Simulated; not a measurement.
Reaction (ligand exchange at a Ga–F bond): `[F][GaH][F]` + `CC(C)N` → `CC(C)[NH][GaH][F]` + H–F

Gas-phase electronic energies from the program, PBE0-D4/def2-TZVP geometries. CCSD(T)/CBS adds triple-zeta CCSD(T) − MP2 to the extrapolated MP2 energy (def2 sets, frozen cores). This one scheme is used for every species. Functionals use def2-TZVPP. B3LYP here is the variant with VWN-RPA as its local correlation; programs differ in this. For Ga outer-core shells are correlated without core-valence functions, which leaves a few kJ/mol of doubt a bond. Scalar relativity is left out up to krypton. Each species was taken in one conformer, which may not be the lowest.

| level | ΔE (kJ/mol) | difference from CCSD(T)/CBS |
| --- | --- | --- |
| r2SCAN-D4 | 44.6 | 14.8 |
| B3LYP-D4 | 41.3 | 11.5 |
| ωB97X-V | 46.7 | 16.9 |
| B2PLYP | 47.9 | 18.1 |
| PBE | 46.5 | 16.7 |
| r2SCAN | 46.9 | 17.1 |
| B3LYP | 54.2 | 24.4 |
| MP2/def2-TZVPP | 33.4 | 3.6 |
| CCSD/def2-TZVPP | 39.8 | 10.0 |
| CCSD(T)/def2-TZVPP | 36.4 | 6.6 |
| HF/def2-QZVPP | 68.2 | 38.4 |
| MP2/def2-QZVPP | 30.4 | 0.6 |
| SCS-MP2/def2-QZVPP | 38.7 | 8.9 |
| HF/CBS(def2) | 68.5 | 38.7 |
| MP2/CBS(def2) | 26.8 | -3.0 |
| CCSD/CBS(def2) | 33.2 | 3.4 |
| CCSD(T)/CBS | 29.8 | 0 |

Largest T1 diagnostic among the species: 0.015.

The D4 term adds −12.9 kJ/mol with B3LYP and −7.2 kJ/mol with PBE0; it sums over pairs of atoms, weighted by their polarisabilities, and B3LYP, whose exchange is more repulsive, gets the larger term. In def2-TZVPP, CCSD(T) changes the Hartree–Fock value by −29.4 kJ/mol (the triples alone add −3.4 kJ/mol) and MP2 changes it by −32.4 kJ/mol.

CCSD(T)/CBS has its own doubt, a few kJ/mol and more with outer-core shells, so smaller differences from it don't rank the levels.

Wall times of runs on species here (2 to 15 atoms): PBE0-D4/def2-TZVPP single point (4 runs), 0.15 to 12 s each on 2 to 4 threads, plus one NVIDIA H100 GPU for one of the runs; CCSD(T)/def2-QZVPP single point (2 runs), 0.75 to 33 s each on 2 to 4 threads. They ran on AMD EPYC 7R13 or Arm Neoverse V2 (where recorded). Some hosts and some GPUs were shared, so the times are rough. The program was a development build.
